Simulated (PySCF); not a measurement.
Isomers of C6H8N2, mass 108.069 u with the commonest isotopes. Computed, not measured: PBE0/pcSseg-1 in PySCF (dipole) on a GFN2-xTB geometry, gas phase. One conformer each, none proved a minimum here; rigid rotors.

Question: Order these by rotational constant B, smallest first.
A. `[H]/[N:7]=[CH:6]\[C@H:5]1[CH:4]=[C:3]([N:2]=[CH2:1])[CH2:8]1` with C1–N2–C3–C4 180°, C4–C5–C6–N7 129°
B. `[CH2:1]=[N:2][C:3]([C:4]#[N:5])=[C:6]([CH3:7])[CH3:8]` with C1–N2–C3–C4 3°
C. `[CH3:1][NH:2][c:3]1[cH:4][cH:5][cH:6][n:7][cH:8]1` with C1–N2–C3–C4 16°
D. `[H]/[N:5]=[C:4](\[CH2:3][C:2]#[N:1])[CH:6]1[CH2:7][CH2:8]1` with C2–C3–C4–N5 -123°, C3–C4–C6–C7 145°

Answer: A (1034 MHz), D (1432 MHz), C (1546 MHz), B (1902 MHz).

Question: Order these by radius of gyration √(Σ m r²/M), largest first.
A. `[CH3:1][NH:2][c:3]1[cH:4][cH:5][cH:6][n:7][cH:8]1` with C1–N2–C3–C4 16°
B. `[cH:1]1[cH:2][n:3][n:4]([CH:5]2[CH2:6][CH2:7]2)[cH:8]1` with N3–N4–C5–C6 -35°
C. `[H]/[N:5]=[C:4](\[CH2:3][C:2]#[N:1])[CH:6]1[CH2:7][CH2:8]1` with C2–C3–C4–N5 -123°, C3–C4–C6–C7 145°
D. `[cH:1]1[cH:2][n:3]([CH:4]2[CH2:5][CH2:6]2)[cH:7][n:8]1` with C2–N3–C4–C5 -55°
E. `[H]/[N:7]=[CH:6]\[C@H:5]1[CH:4]=[C:3]([N:2]=[CH2:1])[CH2:8]1` with C1–N2–C3–C4 180°, C4–C5–C6–N7 129°
F. `[CH2:1]=[N:2][C:3]([C:4]#[N:5])=[C:6]([CH3:7])[CH3:8]` with C1–N2–C3–C4 3°

Answer: E (2.225 Å), C (2.067 Å), F (2.037 Å), A (1.975 Å), D (1.924 Å), B (1.900 Å).

Question: Order these by rotational constant A, smallest first.
A. `[CH3:1][NH:2][c:3]1[cH:4][cH:5][cH:6][n:7][cH:8]1` with C1–N2–C3–C4 16°
B. `[NH2:1][NH:2][c:3]1[cH:4][cH:5][cH:6][cH:7][cH:8]1` with H–N1–N2–C3 77° and -43°, N1–N2–C3–C4 -21° (phenylhydrazine)
C. `[CH2:1]=[N:2][C:3]([C:4]#[N:5])=[C:6]([CH3:7])[CH3:8]` with C1–N2–C3–C4 3°
D. `[H]/[N:7]=[CH:6]\[C@H:5]1[CH:4]=[C:3]([N:2]=[CH2:1])[CH2:8]1` with C1–N2–C3–C4 180°, C4–C5–C6–N7 129°
E. `[cH:1]1[cH:2][n:3]([CH:4]2[CH2:5][CH2:6]2)[cH:7][n:8]1` with C2–N3–C4–C5 -55°
F. `[H]/[N:5]=[C:4](\[CH2:3][C:2]#[N:1])[CH:6]1[CH2:7][CH2:8]1` with C2–C3–C4–N5 -123°, C3–C4–C6–C7 145°
G. `[cH:1]1[cH:2][n:3][n:4]([CH:5]2[CH2:6][CH2:7]2)[cH:8]1` with N3–N4–C5–C6 -35°

Answer: C (2720 MHz), F (3595 MHz), B (5069 MHz), A (5228 MHz), E (5955 MHz), G (6086 MHz), D (7625 MHz).

```csv
SMILES,point group,Ia (u·Å²),Ib (u·Å²),Ic (u·Å²),κ,μa (D),μb (D),μc (D)
CNc1cccnc1,C1,96.66,326.84,419.30,-0.83,3.44,1.18,0.47
[H]/N=C\[C@H]1C=C(N=C)C1,C1,66.28,488.78,514.76,-0.98,1.90,1.36,1.62
CNc1ccncc1,C1,95.21,330.12,421.38,-0.84,4.39,0.87,0.40
c1cnn(C2CC2)c1,Cs,83.04,326.74,370.12,-0.92,0.76,1.98,0.00
[H]/N=C(\CC#N)C1CC1,C1,140.58,353.01,430.04,-0.79,1.03,2.08,2.06
NNc1ccccc1,C1,99.70,329.14,424.51,-0.82,0.32,0.41,0.53
c1cn(C2CC2)cn1,C1,84.87,329.48,386.05,-0.90,4.06,1.11,0.59
C=NC(C#N)=C(C)C,near Cs,185.77,265.73,445.20,-0.03,2.43,1.93,0.09
```

Run times: 8 timed runs behind this (PBE0/pcSseg-1 NMR shielding; inputs of 16 atoms) took 20 to 69 s of wall time each (median 33 s), on one thread of various Arm Neoverse and Intel Xeon processors (where recorded). Some hosts were shared with other jobs.
